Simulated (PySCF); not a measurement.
Geometry (Å), X unknown:
```json
{"atom": "X1", "x": "0.02", "y": "0.02", "z": "0.00"}
{"atom": "C2", "x": "0.00", "y": "-0.01", "z": "2.21"}
{"atom": "H3", "x": "-0.44", "y": "0.90", "z": "2.61"}
{"atom": "H4", "x": "1.01", "y": "-0.11", "z": "2.62"}
{"atom": "H5", "x": "-0.59", "y": "-0.86", "z": "2.58"}
{"atom": "C6", "x": "0.01", "y": "0.02", "z": "-2.21"}
{"atom": "H7", "x": "-1.02", "y": "0.02", "z": "-2.59"}
{"atom": "H8", "x": "0.51", "y": "-0.87", "z": "-2.61"}
{"atom": "H9", "x": "0.51", "y": "0.90", "z": "-2.61"}
```

Total charge 0, multiplicity 1, GFN2-xTB geometry.

GIAO shieldings of the other atoms, PBE0, dyall-v2z on X and pcJ-1 elsewhere, two-component X2C with screened spin–orbit coupling, gas phase (PySCF).

| atoms | spin-free (ppm) | with spin–orbit (ppm) |
| --- | --- | --- |
| C2/C6 | 192.2 | 185.7 |
| H3/H4/H5/H7/H8/H9 | 31.75 | 31.71 |

The difference holds spin–orbit coupling.

Q: What is X, and roughly what is its own shielding with spin–orbit coupling?

A: X is cadmium (Cd); σ = 4064 ppm at X1. The compound is `[CH3][Cd][CH3]`, C₂H₆Cd.

Cost: of two timed runs behind this (PBE0/pcJ-1 Cd:dyall-v2z NMR shielding; inputs of 9 atoms), the shorter took 33 s of wall time and the longer 1.8 min, on one thread of Arm Neoverse V1. The hosts were shared, so the times are rough.
